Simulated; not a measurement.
Hg IV, configuration [Xe] 4f14 5d9.

All-electron calculation, scalar-relativistic Kohn-Sham, PW91, spin-polarised, spherical densities, finite nucleus; open shells are filled with parallel spins first (spin-orbit coupling, left out, can overturn this in heavy ions); Fermi nuclear charge, rms radius 5.4648 fm. Program: a radial shooting solver on a logarithmic mesh with Libxc functionals.

Energy parts (eV):
total: -533816.89
kinetic: 598870.67
electron-nucleus: -1326863.18
Hartree: 204271.90
exchange-correlation: -10096.27

Orbitals (lengths in bohr, moments of r in powers of bohr; r(90%) holds 90 % of the orbital's charge):
| orbital | occ. | eigenvalue (eV) | <r^4> | <1/r> | r(90%) |
|---|---|---|---|---|---|
| 1s down | 1 | -83177.05 | 3.995e-07 | 97.53 | 0.0304 |
| 1s up | 1 | -83177.05 | 3.995e-07 | 97.53 | 0.0304 |
| 2s up | 1 | -14771.47 | 0.00005825 | 22.88 | 0.109 |
| 2s down | 1 | -14771.38 | 0.00005825 | 22.88 | 0.109 |
| 2p up | 3 | -12747.68 | 0.00004759 | 20.28 | 0.103 |
| 2p down | 3 | -12747.61 | 0.00004759 | 20.28 | 0.103 |
| 3s up | 1 | -3531.720 | 0.002100 | 8.484 | 0.265 |
| 3s down | 1 | -3531.685 | 0.002100 | 8.484 | 0.265 |
| 3p up | 3 | -2946.679 | 0.002319 | 7.721 | 0.272 |
| 3p down | 3 | -2946.641 | 0.002319 | 7.721 | 0.272 |
| 3d up | 5 | -2329.753 | 0.001781 | 7.260 | 0.256 |
| 3d down | 5 | -2329.690 | 0.001781 | 7.260 | 0.256 |
| 4s up | 1 | -803.3891 | 0.04667 | 3.643 | 0.572 |
| 4s down | 1 | -803.3045 | 0.04667 | 3.642 | 0.572 |
| 4p up | 3 | -611.4779 | 0.06249 | 3.285 | 0.617 |
| 4p down | 3 | -611.3986 | 0.06247 | 3.285 | 0.617 |
| 4d up | 5 | -383.3962 | 0.08568 | 2.947 | 0.669 |
| 4d down | 5 | -383.3045 | 0.08560 | 2.947 | 0.669 |
| 5s up | 1 | -152.7288 | 1.193 | 1.507 | 1.28 |
| 5s down | 1 | -152.1893 | 1.188 | 1.509 | 1.28 |
| 4f up | 7 | -130.5493 | 0.1591 | 2.534 | 0.772 |
| 4f down | 7 | -130.4249 | 0.1583 | 2.535 | 0.771 |
| 5p up | 3 | -100.9663 | 2.169 | 1.285 | 1.49 |
| 5p down | 3 | -100.3135 | 2.164 | 1.287 | 1.49 |
| 5d up | 5 | -42.9033 | 8.236 | 0.9407 | 2.09 |
| 5d down | 4 | -42.1927 | 8.370 | 0.9397 | 2.10 |

The highest occupied level is 5d down at -42.193 eV. Spin moment in Bohr magnetons: 1. The spin density at the nucleus is -6.158 e/bohr^3 (1s -0.088, 2s -0.827, 3s 0.023, 4s 0.899, 5s -6.165).

Timing: the calculation behind this took 0.23 s of wall time on one thread (processor not recorded).
